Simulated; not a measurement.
Species: the francium ion Fr3+. Configuration: [Xe] 4f14 5d10 6s1.75 6p4.25 (fractional occupations, a model configuration). Method: scalar-relativistic Kohn-Sham, BP86, spin-polarised, spherical densities, point nucleus; open shells are filled with parallel spins first (spin-orbit coupling, left out, can overturn this in heavy ions); computed with a radial shooting solver on a logarithmic mesh with Libxc functionals.

Radial electron density D(r) = 4 pi r^2 rho(r):

r (bohr),D(r) (e/bohr),spin D(r)
0.001262,22.83,0.000855
0.001724,34.05,0.00126
0.002374,49.71,0.00182
0.003243,68.97,0.00250
0.004431,90.51,0.00330
0.006053,110.3,0.00425
0.008336,122.4,0.00568
0.01139,121.6,0.00862
0.01556,112.2,0.0152
0.02125,110.7,0.0271
0.02904,132.8,0.0394
0.03999,163.8,0.0347
0.05463,160.8,0.00587
0.07463,134.2,0.00199
0.102,145.4,0.0619
0.1404,155.7,0.0538
0.1918,106.8,0.000430
0.2621,100.2,0.131
0.358,106.1,0.0578
0.493,56.53,0.0927
0.6735,33.98,0.352
0.9202,25.44,-0.00241
1.257,12.29,0.480
1.731,6.105,1.40
2.365,2.750,0.951
3.231,0.5689,0.211
4.414,0.03712,0.0129
6.079,0.0005041,0.000147

D(r) has 4 maxima, at r = 0.00955, 0.0458, 0.128, 0.320 bohr, and minima at 0.0189, 0.0808, 0.229 bohr, inside which lie 1.86, 10.88, 30.15 electrons.

The calculation behind this took 0.48 s of wall time on one thread (processor not recorded).
